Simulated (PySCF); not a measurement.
Compound: C8H12.
Atom-mapped SMILES: `[CH2:1]=[CH:2]/[CH:3]=[CH:4]/[CH2:5][CH2:6][CH:7]=[CH2:8]` (hydrogens: H9, H10 on C1; H11 on C2; H12 on C3; H13 on C4; H14, H15 on C5; H16, H17 on C6; H18 on C7; H19, H20 on C8)

The geometry is computed with GFN2-xTB (gas phase).

(1) What internal coordinates does the optimisation give?

Answers

(1) 
```json
{"bond": "C1=C2", "length (Å)": "1.329", "order": "double"}
{"bond": "C2–C3", "length (Å)": "1.445", "order": "single"}
{"bond": "C3=C4", "length (Å)": "1.332", "order": "double"}
{"bond": "C4–C5", "length (Å)": "1.492", "order": "single"}
{"bond": "C5–C6", "length (Å)": "1.539", "order": "single"}
{"bond": "C6–C7", "length (Å)": "1.495", "order": "single"}
{"bond": "C7=C8", "length (Å)": "1.319", "order": "double"}
{"bond": "C1–H9", "length (Å)": "1.078", "order": "single"}
{"bond": "C1–H10", "length (Å)": "1.076", "order": "single"}
{"bond": "C2–H11", "length (Å)": "1.083", "order": "single"}
{"bond": "C3–H12", "length (Å)": "1.083", "order": "single"}
{"bond": "C4–H13", "length (Å)": "1.084", "order": "single"}
{"bond": "C5–H14, C5–H15", "length (Å)": "1.093", "order": "single"}
{"bond": "C6–H16, C6–H17", "length (Å)": "1.093", "order": "single"}
{"bond": "C7–H18", "length (Å)": "1.083", "order": "single"}
{"bond": "C8–H19", "length (Å)": "1.078", "order": "single"}
{"bond": "C8–H20", "length (Å)": "1.077", "order": "single"}
```

Bonds in one row agree within 0.01 Å and their mean is given. Orders are formal, as drawn. A selection of angles:
```json
{"angle": "C1–C2–C3", "degrees": "124.0"}
{"angle": "C2–C3–C4", "degrees": "123.6"}
{"angle": "C3–C4–C5", "degrees": "125.1"}
{"angle": "C4–C5–C6", "degrees": "111.5"}
{"angle": "C5–C6–C7", "degrees": "111.1"}
{"angle": "C6–C7–C8", "degrees": "124.3"}
```

Dihedral angles: C1–C2–C3–C4 179° (antiperiplanar); C2–C3–C4–C5 180° (antiperiplanar); C3–C4–C5–C6 -120° (anticlinal); C4–C5–C6–C7 67° (synclinal); C5–C6–C7–C8 120° (anticlinal). The mirror-image conformer, all signs reversed, is as good.

Of the pairs four or more bonds apart, C4···H18 is among the closest relative to their van der Waals radii: 2.78 Å, 96 % of the sum of Bondi's values. The C–C distances run from 1.319 Å (C7=C8, drawn double) to 1.539 Å (C5–C6, drawn single), a spread of 0.220 Å.

Point group: C1 (no symmetry element, even within 0.4 Å). No frequency check. The numbers are those of one conformer.

Run time: the PBE0/pcSseg-1 NMR shielding run behind this (20 atoms in its input) needed 28 s (wall time) on one thread of Intel Xeon Platinum 8488C, with a peak memory of 0.94 GiB. The host was shared with other jobs, which can slow a run.
